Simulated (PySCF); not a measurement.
Substituent effects on chemical shifts

Parent skeleton `[CH2:1]=[CH:2][O:3][SiH2:4][S:5][CH:6]=[CH2:7]`; one hydrogen on atom 4 is replaced by X. Hydrogens on one atom are averaged.

PySCF 2.14.0 with density-fitted response routines calculation with shielding tensors at PBE0/pcSseg-1 (GIAO) and GFN2-xTB structure; one conformer, non-relativistic Hamiltonian, in vacuum.

Referencing at the same level of theory: TMS for ¹³C (σref 186.93), ²⁹Si (σref 349.16), ¹H (σref 31.72); H2O for ¹⁷O (σref 336.08); ³³S (σref 503.73) against CS2.

Parent (X = H): C1 95.5, C2 156.0, O3 97.6, Si4 -17.9, S5 -83.4, C6 138.8, C7 116.7, H(C1) 4.45, H(C2) 6.68 ppm. Effects are Δδ = δ(X) − δ(H), positive for deshielding.

(1) Give Δδ (ppm) for X = SH, ethynyl, propynyl, OH, CH3.

(2) Which position responds most, and to which substituents?

## Answers

(1) 
| X | SMILES | C1 | C2 | O3 | Si4 | S5 | C6 | C7 | H(C1) | H(C2) |
| --- | --- | --- | --- | --- | --- | --- | --- | --- | --- | --- |
| SH | C=CO[Si@H](S)SC=C | +4.4 | -2.3 | +18.9 | +21.6 | +69.3 | -2.2 | +2.5 | +0.14 | -0.14 |
| ethynyl | C#C[Si@H](OC=C)SC=C | +2.7 | -1.4 | +17.5 | -16.6 | +25.7 | -5.8 | +6.2 | +0.15 | -0.08 |
| propynyl | C=CO[Si@H](C#CC)SC=C | +6.8 | -5.7 | +19.8 | -14.3 | +32.2 | -5.5 | +4.8 | +0.35 | -0.06 |
| OH | C=CO[Si@H](O)SC=C | +4.3 | -3.0 | +36.7 | -11.8 | +73.3 | -4.6 | +6.5 | +0.10 | -0.22 |
| CH3 | C=CO[Si@@H](C)SC=C | +4.4 | -1.6 | +21.6 | +14.1 | +34.7 | -5.7 | +5.5 | +0.26 | -0.11 |

(2) S5: from +25.7 ppm with ethynyl to +73.3 ppm with OH.

Experimental scales use liquid or dissolved standards, which lie at an offset from isolated H2O (liquid H2O: subtract about 36 ppm).

Timing: 6 timed runs behind this (PBE0/pcSseg-1 NMR shielding; inputs of 15 to 20 atoms) took 39 to 97 s of wall time each (median 45 s), on one thread of Arm Neoverse N1 or Arm Neoverse V1. The hosts were shared with other jobs, which can slow a run.
